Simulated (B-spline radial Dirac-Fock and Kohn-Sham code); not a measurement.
**6p1/2 photoionisation of Fm⁷⁺ near threshold**

System: the Fm⁷⁺ ion, [Rn] 5f7. The computed 6p1/2 threshold is 138.6 eV; without correlation, outer thresholds are uncertain by 1 to 2 eV. With an open shell the threshold is an average over the terms of the final ion.

Input of the calculation (task.json; shells as n, l, electrons):

```json
{"items": [{
  "Z": 100,
  "q": 7,
  "cfg": [[1, 0, 2], [2, 0, 2], [2, 1, 6], [3, 0, 2], [3, 1, 6], [3, 2, 10], [4, 0, 2], [4, 1, 6], [4, 2, 10], [4, 3, 14], [5, 0, 2], [5, 1, 6], [5, 2, 10], [5, 3, 7], [6, 0, 2], [6, 1, 6]],
  "A": 257,
  "rrms": 5.8852,
  "do": ["binding", "quiet", "photo", "scan"],
  "hv": [55.9, 61.5, 79.4, 86.6, 96.5, 105.0, 130.0, 233.0, 340.0, 353.0, 358.0, 1390.0, 5010.0, 6970.0, 9510.0, 10400.0, 14200.0, 19000.0, 22100.0, 23800.0, 25300.0, 36000.0, 52900.0]
}]}
```

Launch: `python xray_run.py task.json out`

Model: the independent-particle Dirac-Slater model, thresholds from Dirac-Fock. Program: a radial atomic solver. Interchannel coupling and autoionising resonances are not included, so magnitudes near threshold are approximate.

Task: How do σ and β run from threshold to 400 eV kinetic energy?

Result: The cross section shows no minimum in this range. It is largest at the lowest energy, 0.277 Mb. β ranges from 0.00 (at 319.9 eV) to 1.83.

```
kinetic energy (eV)   σ (Mb)     β
                1.5    0.277  1.83
                1.9    0.275  1.82
                2.3    0.272  1.81
                2.9    0.269  1.79
                3.7    0.265  1.78
                4.6    0.260  1.76
                5.7    0.254  1.74
                7.2    0.246  1.72
                9.0    0.237  1.69
               11.2    0.227  1.66
               14.0    0.216  1.63
               17.5    0.203  1.59
               21.9    0.189  1.53
               27.4    0.170  1.47
               34.2    0.149  1.39
               42.8    0.130  1.31
               53.5    0.109  1.20
               66.9   0.0890  1.08
               83.7   0.0709  0.93
              104.7   0.0549  0.77
              130.9   0.0415  0.60
              163.6   0.0308  0.41
              204.6   0.0224  0.23
              255.8   0.0162  0.08
              319.9   0.0118  0.00
              400.0  0.00870  0.02
```

Run: 8.9 s of CPU time on 1 thread of Neoverse-N1 (shared host), peak memory 0.40 GiB.
